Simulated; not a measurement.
Task: All-electron atom: the protactinium ion Pa11+ in [Xe] 4f14 5d8 6s2 7s2 (not the ground configuration). All-electron calculation, scalar-relativistic Kohn-Sham, PBEsol, spin-polarised, spherical densities, finite nucleus; open shells are filled with parallel spins first (spin-orbit coupling, left out, can overturn this in heavy ions); Fermi nuclear charge, rms radius 5.6995 fm. Program: a radial shooting solver on a logarithmic mesh with Libxc functionals. Some entries of the table are withheld. Estimate them.

orbital  occ.  eigenvalue (eV)  <r> (bohr)  <1/r> (bohr^-1)
1s up       1        -113044.7     0.01388            120.2
1s down     1        -113044.7     0.01388            120.2
2s up       1        -21207.81     0.05829            28.33
2s down     1        -21207.38     0.05829            28.33
2p up       3        -17731.54     0.05413            23.82
2p down     3        -17731.16     0.05413            23.82
3s up       1        -5476.495      0.1503            10.45
3s down     1        -5476.288      0.1503            10.45
3p up       3        -4508.093      0.1543            9.181
3p down     3        -4507.870      0.1543            9.181
3d up       5        -3650.497      0.1402            8.531
3d down     5        -3650.162      0.1402            8.531
4s up       1        -1524.713      0.3258            4.562
4s down     1        -1524.306      0.3259            4.562
4p up       3        -1207.673      0.3504            4.027
4p down     3        -1207.285      0.3503            4.027
4d up       5        -882.9136      0.3637            3.639
4d down     5        -882.4582      0.3636            3.640
4f up       7        -536.9808      0.3608            3.297
4f down     7        -536.4825      0.3605            3.298
5s up       1        -476.6639      0.6746            2.071
5s down     1        -474.7665      0.6739            2.074
5p up       3        -376.9391      0.7519            1.807
5p down     3        -374.8166      0.7516            1.808
5d up       5              (1)      0.8592            1.538
5d down     3              (2)      0.8601            1.537
6s up       1        -197.8772       1.307              (3)
6s down     1        -196.8117       1.312              (4)
7s up       1        -108.6120       2.248           0.5953
7s down     1        -108.3595       2.252           0.5942

Result: 
(1) 5d up eigenvalue (eV): -268.7111
(2) 5d down eigenvalue (eV): -266.5640
(3) 6s up <1/r> (bohr^-1): 1.031
(4) 6s down <1/r> (bohr^-1): 1.026

Time and hardware: the run behind this took 0.38 s of wall time on one thread (processor not recorded).
